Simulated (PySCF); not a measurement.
**Löwdin shares of the frontier orbitals**

Species: C₃H₃Cl₂FSi.
Numbering: `[CH:1]#[C:2][Si@H:3]([F:4])[CH:5]([Cl:6])[Cl:7]` (hydrogens: H8 on C1; H9 on Si3; H10 on C5)

Cartesian coordinates in Å at the GFN2-xTB level; atoms count from 1:
```xyz
10
C3H3Cl2FSi angstrom
C      2.5398    0.4152    0.7229
C      1.5489    0.0248    0.1647
Si     0.0281   -0.5891   -0.6732
F      0.0478   -0.0902   -2.2019
C     -1.4606    0.3235    0.1364
Cl    -1.5099   -0.0179    1.8831
Cl    -2.9847   -0.2122   -0.6130
H      3.4056    0.7639    1.2089
H     -0.1759   -2.0218   -0.6863
H     -1.4302    1.4085    0.0360
```

Theory: TDDFT B3LYP/def2-SVPD, vertical, gas phase, core orbitals frozen in the response in PySCF.

Kohn–Sham orbitals with the atoms that hold most of them (Löwdin shares over 4%, at most four atoms; ? is withheld):

| orbital | ε (eV) | atoms |
| --- | --- | --- |
| LUMO+2 | -0.38 | Cl6 32%, C5 20%, Cl7 13%, C2 11% |
| LUMO+1 | -1.11 | C1 22%, C2 20%, Cl7 17%, Si3 13% |
| LUMO | ? | C2 23%, C1 23%, Si3 22%, Cl6 7% |
| HOMO | -8.19 | ? |
| HOMO-1 | -8.57 | ? |
| HOMO-2 | -8.81 | C2 37%, C1 35%, Cl7 14%, Si3 4% |
| HOMO-3 | -8.92 | C2 29%, C1 27%, Cl6 18%, Cl7 15% |

(1) Give the leading atoms of the HOMO-1.

(2) Give the leading atoms of the HOMO.

(3) What is the LUMO energy, and the HOMO–LUMO gap?

## Answers

(1) Cl6 (bonded to C) 38%; Cl7 (bonded to C) 29%; C2 (bonded to C and Si) 14%; C1 (bonded to C and H) 14%. By element: chlorine 67%, carbon 28% or more.

(2) Cl7 (bonded to C) 30%; Cl6 (bonded to C) 26%; C5 (bonded to 2 Cl, Si and H) 18%; Si3 (bonded to 2 C, F and H) 8%. By element: chlorine 56%, carbon 18% or more, silicon 8%.

(3) ε(LUMO) = -1.28 eV; the gap is 6.91 eV (0.2540 hartree).

Question: How does S1 compare with the orbital gap of 6.91 eV?

Answer: S1 is at 5.81 eV (f = 0.0015), 1.10 eV below the gap, made of HOMO→LUMO (65%), HOMO-2→LUMO (15%), HOMO-3→LUMO (11%). 

Next come S2 at 6.02 eV (f 0.0096), HOMO→LUMO+1 (59%), HOMO-1→LUMO (13%), HOMO-2→LUMO (13%); S3 at 6.12 eV (f 0.0001), HOMO-1→LUMO+1 (38%), HOMO-2→LUMO+1 (20%), HOMO→LUMO (12%); S4 at 6.22 eV (f 0.016), HOMO-1→LUMO (26%), HOMO-2→LUMO+1 (25%), HOMO→LUMO+1 (18%); S5 at 6.29 eV (f 0.010), HOMO-2→LUMO (40%), HOMO→LUMO (16%), HOMO-1→LUMO+1 (10%).

Löwdin shares depend on the basis, the more so with diffuse functions.

One conformer stands for the species.

Run time: the TDDFT B3LYP/def2-SVPD run behind this (10 atoms in its input) took 31 s on one thread of Arm Neoverse V1, with a peak memory of 0.72 GiB. The host was shared with other jobs.
